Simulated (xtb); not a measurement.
Input for xtb:
```
$ xtb mol.xyz --gfn 0 --chrg 1 --opt --json

# file mol.xyz
7

C     -0.03747748     1.18530286    -0.11525700
S     -0.02095352    -0.61772925     0.15157957
H      1.25160297    -0.85395482    -0.24996242
H     -1.06827047     1.52354437    -0.03438541
H      0.54627907     1.64404919     0.67989192
H      0.37245221     1.44603148    -1.08584758
H     -0.54194256    -0.98781933    -1.04342765
```

**Question.** What does this run give for the total energy at the end of the optimisation, HOMO-LUMO gap?

**Answer.** 
```yaml
total_energy_at_the_end_of_the_optimisation: -6.4208 Eh
HOMO-LUMO gap: 6.69 eV
```
